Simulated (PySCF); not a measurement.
What settings do to a single point of Er(NC)3

The sound run of Er(NC)3 (singlet in the valence; each metal's 4f electrons, 11 of them, lie in its core potential, out of spins and levels) uses PySCF 2.14.0, RKS TPSS, Er lcecp-1-SVP with ECP57, N def2-SVP, C def2-SVP; non-relativistic Hamiltonian with scalar-relativistic core potentials where named; density fitting; no spin-orbit coupling, grid (50, 194), threshold 1e-8 Eh and 55 cycles, at the relaxed geometry:

```xyz
7

Er    0.0000    0.0000    0.0000
N     2.1838    0.0000    0.0000
C     3.3811    0.0000    0.0000
N    -1.0919    1.8912    0.0000
C    -1.6905    2.9281    0.0000
N    -1.0919   -1.8912    0.0000
C    -1.6905   -2.9281    0.0000
```

There Er1 has a Mulliken charge of 1.30 e and the dipole about the centre of mass is 0.00 D. Each run below changes one thing and starts from free metal ions and neutral atoms unless it says otherwise; with 55 cycles, smearing, a level shift and second-order steps follow where DIIS fails, and their cycles count. Energy shifts count from the sound run. On f atoms grids over 110 angular points are at least (60, 302).

```
                                                       change        outcome  cycles  energy shift (eV)  largest force component (eV/Å)  charge on Er1 (e)  dipole about the centre of mass (D)
             charge changed by -3, spin kept, limit 61 cycles        refused       –                  –                               –                  –                                    –
                                               grid (40, 110)      converged      10            -0.0264                            0.16               1.31                                 0.01
                                       all coordinates × 1.05      converged       8               0.73                            4.94               1.37                                 0.00
                         spin (2S) set to 12, limit 61 cycles  not converged      61                  –                               –                  –                                    –
start from a density of up to 30 smeared cycles (not counted)      converged       8             0.0000                            0.00               1.30                                 0.00
```

Problem. How does the run with this change end: threshold 0.001?

Solution. outcome converged, cycles 6, energy shift (eV) 0.0000, largest force component (eV/Å) 0.01, charge on Er1 (e) 1.30, dipole about the centre of mass (D) 0.00.

Forces carry noise of the integration grid, about 0.01 to 0.03 eV/Å.

No frequency check is given that shows the relaxed geometry to be a minimum. An lcecp potential fixes the number of 4f electrons, so in runs with it no electron can move into or out of that shell.

Time and hardware: 7 of the runs behind this (PySCF; inputs of 7 atoms; 1 unconverged or failed) lasted 5.3 to 47 s of wall time each (median 7 s), on 2 threads of Arm Neoverse V2. The hosts were shared with other jobs, which can slow a run.
